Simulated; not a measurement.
Program: an electronic-structure code.

input.yaml

```yaml
accuracy: low
crystal:
  lattice:
    - [0.0, 5.43, 5.43]
    - [5.43, 0.0, 5.43]
    - [5.43, 5.43, 0.0]
  atoms:
    - { symbol: Si, position: [-0.03922203, 0.00893631, 0.0366872] }
    - { symbol: Si, position: [0.13375773, 0.1217313, 0.1447356] }
    - { symbol: Si, position: [0.02281713, -0.01539687, 0.50328434] }
    - { symbol: Si, position: [0.11039581, 0.12341229, 0.65297958] }
    - { symbol: Si, position: [0.00359722, 0.47522367, -0.00818827] }
    - { symbol: Si, position: [0.1364083, 0.6237484, 0.07425133] }
    - { symbol: Si, position: [0.02211231, 0.49174592, 0.47405867] }
    - { symbol: Si, position: [0.09669122, 0.64679973, 0.61988194] }
    - { symbol: Si, position: [0.51478026, 0.00399958, -0.02358662] }
    - { symbol: Si, position: [0.57376255, 0.12234571, 0.15343307] }
    - { symbol: Si, position: [0.50676772, -0.00384251, 0.49908423] }
    - { symbol: Si, position: [0.63615736, 0.13760436, 0.60363511] }
    - { symbol: Si, position: [0.52204869, 0.50112913, -0.00316972] }
    - { symbol: Si, position: [0.65393, 0.64238255, 0.10524741] }
    - { symbol: Si, position: [0.47275544, 0.49192211, 0.54116475] }
    - { symbol: Si, position: [0.64826209, 0.61216412, 0.62368306] }
    - { symbol: Li, position: [0.32800638, 0.94662034, 0.85565238], spin: 1.0 }
magnetization:
  spin_polarized: true
basis:
  ecutwfc: 420.0
kpoints:
  mp_grid: { grid: [2, 2, 2] }
hamiltonian:
  xc: pbe
  pseudopotentials: { kind: paw, paw: { folder: soft_1 } }
scf:
  occupations: { method: fermi_dirac, width: 0.05 }
  lower_state_search: "off"
  max_iter: 2
md:
  timestep: 1
  n_steps: 25
  ensemble: nvt_langevin
  temperature: 840.0
  initial_velocities: maxwell_boltzmann
  seed: 865804
  friction: 0.02
```

Run as:

```bash
$ dft run input.yaml --threads 1 --pin off --max-ram 3072MiB --backend cpu --events-out ev --progress --plain --runs-dir out
```

Problem. What does the program answer?

Solution. No converged result was reached.

```
[...]
Error: did not converge after 2 iterations: dr2 = 5.52e0 (threshold 1.00e-7), under the density mixer `msr1`, which `scf.mixing.algorithm: auto` chose by the deck's other keys (type `scf.mixing.algorithm: msr1` to keep it); raise `scf.max_iter`, which need not help a stalled SCF, or adjust the mixing (`scf.mixing`) or, under a smearing, its width (`scf.occupations.width`, in either direction: another width is another result); this run sums exchange and correlation on more points than the dense …
```

Timing: a run of the calculation behind this (17 atoms in its input, 2 SCF iterations) lasted 7.8 s of wall time on one thread of Arm Neoverse V1, with a peak memory of 0.6 GiB. The host was shared, and the program was a development build.
